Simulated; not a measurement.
Values are calculated unless marked as measured or tabulated.
Species: Er XXVIII. Configuration: [Ar] 3d10 4s2 4p5 4d6 (not the ground configuration).

Level of theory: non-relativistic Kohn-Sham, Wu-Cohen GGA, spin-polarised, spherical densities, point nucleus; open shells are filled with parallel spins first (spin-orbit coupling, left out, can overturn this in heavy ions); relativity is left out, which matters for an element this heavy (a radial shooting solver on a logarithmic mesh with Libxc functionals).

Energy parts (eV):
| part | energy |
|---|---|
| total | -330575.16 |
| kinetic | 330514.12 |
| electron-nucleus | -746063.75 |
| Hartree | 91202.68 |
| exchange-correlation | -6228.20 |

Orbitals (lengths in bohr, moments of r in powers of bohr; <r^-3> diverges for s and p1/2; r(max) is where P^2 peaks; r(90%) holds 90 % of the orbital's charge):
| orbital | occ. | eigenvalue (eV) | r(max) | r(90%) | <r^-3> |
|---|---|---|---|---|---|
| 1s up | 1 | -54352.84 | 0.01479 | 0.0396 | - |
| 1s down | 1 | -54352.04 | 0.01479 | 0.0396 | - |
| 2s up | 1 | -9545.353 | 0.08082 | 0.145 | - |
| 2s down | 1 | -9541.219 | 0.08081 | 0.145 | - |
| 2p up | 3 | -9154.072 | 0.06283 | 0.129 | 10850 |
| 2p down | 3 | -9150.574 | 0.06283 | 0.129 | 10860 |
| 3s up | 1 | -2830.255 | 0.2231 | 0.351 | - |
| 3s down | 1 | -2827.560 | 0.2231 | 0.351 | - |
| 3p up | 3 | -2654.726 | 0.2107 | 0.343 | 2293 |
| 3p down | 3 | -2651.895 | 0.2107 | 0.343 | 2294 |
| 3d up | 5 | -2329.094 | 0.1672 | 0.314 | 397.2 |
| 3d down | 5 | -2325.449 | 0.1673 | 0.314 | 397.1 |
| 4s up | 1 | -1184.910 | 0.4844 | 0.705 | - |
| 4s down | 1 | -1173.711 | 0.4843 | 0.707 | - |
| 4p up | 3 | -1111.091 | 0.4830 | 0.713 | 649.9 |
| 4p down | 2 | -1099.953 | 0.4830 | 0.715 | 647.2 |
| 4d up | 5 | -979.0619 | 0.4718 | 0.723 | 105.3 |
| 4d down | 1 | -968.0937 | 0.4716 | 0.725 | 105.2 |
| 5s up | 0 | -641.4671 | 0.8973 | 1.22 | - |
| 5s down | 0 | -636.9739 | 0.9013 | 1.23 | - |
| 5p up | 0 | -607.9370 | 0.9130 | 1.25 | 253.0 |
| 5p down | 0 | -603.6065 | 0.9171 | 1.26 | 250.3 |

The highest occupied level is 4d down at -968.09 eV. Summed over all electrons, <r^2> = 4.711 bohr^2, which gives a Langevin (diamagnetic) susceptibility term of -3.73 x 10^-6 cm^3/mol. The electron density at the nucleus is 2.245e+05 e/bohr^3. The spin density at the nucleus is -4.317 e/bohr^3 (1s -1.864, 2s -2.893, 3s -2.436, 4s 2.877).

Time and hardware: the calculation behind this needed 0.21 s of wall time on one thread (processor not recorded).
